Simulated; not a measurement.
Molecular dynamics of Si16H4CF2

The input (input.yaml):

```yaml
crystal:
  lattice:
    - [7.67918, 0.0, 0.0]
    - [3.83959, 6.650365, 0.0]
    - [0.0, 0.0, 18.418765]
  atoms:
    - { symbol: H, position: [0.1666667, 0.1666667, 0.0542925] }
    - { symbol: H, position: [0.6666667, 0.1666667, 0.0542925] }
    - { symbol: H, position: [0.1666667, 0.6666667, 0.0542925] }
    - { symbol: H, position: [0.6666667, 0.6666667, 0.0542925] }
    - { symbol: Si, position: [0.1666667, 0.1666667, 0.1357311] }
    - { symbol: Si, position: [0.6666667, 0.1666667, 0.1357311] }
    - { symbol: Si, position: [0.1666667, 0.6666667, 0.1357311] }
    - { symbol: Si, position: [0.6666667, 0.6666667, 0.1357311] }
    - { symbol: Si, position: [-0.1666667, 0.3333333, 0.178283] }
    - { symbol: Si, position: [0.3333333, 0.3333333, 0.178283] }
    - { symbol: Si, position: [-0.1666667, 0.8333333, 0.178283] }
    - { symbol: Si, position: [0.3333333, 0.8333333, 0.178283] }
    - { symbol: Si, position: [-0.1666667, 0.3333333, 0.3059386] }
    - { symbol: Si, position: [0.3333333, 0.3333333, 0.3059386] }
    - { symbol: Si, position: [-0.1666667, 0.8333333, 0.3059386] }
    - { symbol: Si, position: [0.3333333, 0.8333333, 0.3059386] }
    - { symbol: Si, position: [0.0, 0.0, 0.3484905] }
    - { symbol: Si, position: [0.5, 0.0, 0.3484905] }
    - { symbol: Si, position: [0.0, 0.5, 0.3484905] }
    - { symbol: Si, position: [0.5, 0.5, 0.3484905] }
    - { symbol: C, position: [0.8538589, 0.8018254, 0.5327976] }
    - { symbol: F, position: [0.7386748, 0.7678148, 0.5751457] }
    - { symbol: F, position: [0.9690431, 0.835836, 0.5751457] }
basis:
  ecutwfc: 420.0
kpoints:
  mp_grid: { grid: [2, 2, 1] }
hamiltonian:
  xc: lda
  pseudopotentials: { kind: paw, paw: { folder: soft_1 } }
scf:
  occupations: { method: fermi_dirac, width: 0.05 }
  lower_state_search: "off"
md:
  timestep: 0.5
  n_steps: 250
  ensemble: nve
  initial_velocities: zero
  seed: 755905
  initial_site_velocities:
    - { site: 20, velocity: [0.002125, 0.0, -0.005837] }
    - { site: 21, velocity: [0.002125, 0.0, -0.005837] }
    - { site: 22, velocity: [0.002125, 0.0, -0.005837] }
  constraints: [{ sites: [0, 1, 2, 3, 4, 5, 6, 7] }]
```

Run as:

```bash
$ dft run input.yaml --threads 1 --pin off --max-ram 3072MiB --backend cpu --events-out ev --progress --plain --runs-dir out
```

It starts from an unrelaxed structure (largest force component 0.80 eV/Å).

Output, in part (step lines):

```
md step     0: t =     0.00 fs  T =    51.6 K  F+E_penalty+E_count = -11619.33029699 eV  E_kin = 0.099995 eV  conserved = -11619.23030195 eV  (16 SCF iters)
md step     1: t =     0.50 fs  T =    52.2 K  F+E_penalty+E_count = -11619.33153171 eV  E_kin = 0.101230 eV  conserved = -11619.23030200 eV  (6 SCF iters)
md step     2: t =     1.00 fs  T =    53.1 K  F+E_penalty+E_count = -11619.33318613 eV  E_kin = 0.102884 eV  conserved = -11619.23030222 eV  (7 SCF iters)
md step     3: t =     1.50 fs  T =    54.1 K  F+E_penalty+E_count = -11619.33525678 eV  E_kin = 0.104954 eV  conserved = -11619.23030260 eV  (7 SCF iters)
md step     4: t =     2.00 fs  T =    55.4 K  F+E_penalty+E_count = -11619.33773799 eV  E_kin = 0.107435 eV  conserved = -11619.23030315 eV  (7 SCF iters)
md step     5: t =     2.50 fs  T =    56.9 K  F+E_penalty+E_count = -11619.34062191 eV  E_kin = 0.110318 eV  conserved = -11619.23030380 eV  (2 SCF iters)
md step     6: t =     3.00 fs  T =    58.6 K  F+E_penalty+E_count = -11619.34389856 eV  E_kin = 0.113594 eV  conserved = -11619.23030455 eV  (2 SCF iters)
md step     7: t =     3.50 fs  T =    60.5 K  F+E_penalty+E_count = -11619.34755593 eV  E_kin = 0.117251 eV  conserved = -11619.23030540 eV  (2 SCF iters)
[... lines left out ...]
md step   250: t =   125.00 fs  T =   638.3 K  F+E_penalty+E_count = -11620.46799557 eV  E_kin = 1.237679 eV  conserved = -11619.23031683 eV  (7 SCF iters)
```

The steps, from the saved trajectory:

```tsv
time (fs)	T (K)	potential energy less start (eV)	conserved less start (meV/atom)
0.0	52	0.000	0.00
4.0	63	-0.021	0.00
8.0	85	-0.064	0.00
12.0	113	-0.119	0.00
16.0	140	-0.172	0.00
20.0	162	-0.213	0.00
24.0	176	-0.241	0.00
28.0	184	-0.257	0.00
32.0	189	-0.266	0.00
36.0	192	-0.271	0.00
40.0	194	-0.277	0.00
44.0	199	-0.287	0.00
48.0	209	-0.306	0.00
52.0	224	-0.334	0.00
56.0	242	-0.369	0.00
60.0	260	-0.404	0.00
64.0	275	-0.433	0.00
68.0	286	-0.455	0.00
72.0	297	-0.476	0.00
76.0	313	-0.507	0.00
80.0	337	-0.554	0.00
84.0	369	-0.615	0.00
88.0	404	-0.683	0.00
92.0	438	-0.748	0.00
96.0	466	-0.804	0.00
100.0	489	-0.848	0.00
104.0	508	-0.885	0.00
108.0	526	-0.919	0.00
112.0	544	-0.955	0.00
116.0	566	-0.998	0.00
120.0	594	-1.052	0.00
124.0	629	-1.119	0.00
```

All steps were run. The conserved energy stayed within 0.0018 meV per atom of its start (net change -0.00065 meV per atom), so the integration is sound. A run of 0.12 ps of so small a system gives no equilibrium averages. Limits of this set-up: coarse k mesh, thin slab, slab without dipole correction, PAW files made for another functional.

Mean squared displacements from the first frame to the last: H 0.00 Å², Si 0.06 Å², C 2.15 Å², F 2.08 Å².

Last frame:

```xyz
23
Lattice="7.6792 0.0000 0.0000 3.8396 6.6504 0.0000 0.0000 0.0000 18.4188" Properties=species:S:1:pos:R:3
H 1.920 1.108 1.000
H 5.759 1.108 1.000
H 3.840 4.434 1.000
H 7.679 4.434 1.000
Si 1.920 1.108 2.500
Si 5.759 1.108 2.500
Si 3.840 4.434 2.500
Si 7.679 4.434 2.500
Si -0.007 2.224 3.100
Si 3.845 2.224 3.081
Si 1.922 5.544 3.141
Si 5.758 5.535 3.117
Si 0.121 2.283 5.491
Si 3.747 2.244 5.451
Si 1.904 5.479 5.493
Si 5.794 5.598 5.522
Si -0.048 0.019 5.968
Si 3.905 0.032 6.163
Si 1.967 3.404 6.558
Si 5.759 3.313 5.790
C 9.790 5.280 8.357
F 8.847 5.055 9.241
F 10.867 5.370 9.111
```

Run time: 32 min on 1 thread of Arm Neoverse V1 (shared host), peak memory 0.99 GiB.
